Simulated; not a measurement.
All-electron atom: Eu+ in [Xe] 4f7 6s1 (the NIST ground configuration). Method: scalar-relativistic Kohn-Sham, BP86, spin-polarised, spherical densities, point nucleus; open shells are filled with parallel spins first (spin-orbit coupling, left out, can overturn this in heavy ions); computed with a radial shooting solver on a logarithmic mesh with Libxc functionals.

Local quantities along the radius. ELF = 1/(1 + alpha^2) is the electron localisation function; alpha = (tau - tau_W)/tau_unif compares the Pauli kinetic energy density with that of the uniform gas (summed over spins). tau is taken from the large components.

```
   r/bohr * ELF (the largest magnitude, 0.999, reaches the edge; | marks zero)
  0.00128 |                                                      *
 0.001749 |                                                      *
  0.00239 |                                                      *
 0.003265 |                                                      *
  0.00446 |                                                      *
 0.006093 |                                                      *
 0.008324 |                                                      *
  0.01137 |                                                     *
  0.01554 |                                                 *
  0.02123 |                                   *
    0.029 |                   *
  0.03961 |                    *
  0.05455 |                                    *
  0.07453 |                                       *
   0.1018 |                        *
   0.1391 |                    *
     0.19 |                                     *
   0.2596 |                                   *
   0.3547 |           *
   0.4845 |                                 *
   0.6619 |                                     *
   0.9043 |                    *
    1.235 |                        *
    1.688 |                                 *
    2.324 |                 *
    3.175 |         *
    4.338 |                                     *
    5.926 |                                                 *
    8.096 |                                             *
    11.06 |          *
```

On this mesh the ELF has minima near r = 0.034, 0.12, 0.35, 1.1, 3.2 bohr, which separate the shells, and maxima near 0.064 (0.74), 0.22 (0.75), 0.57 (0.73), 1.7 (0.63), 5.9 (0.92).

The run behind this needed 0.29 s of wall time on one thread (processor not recorded).
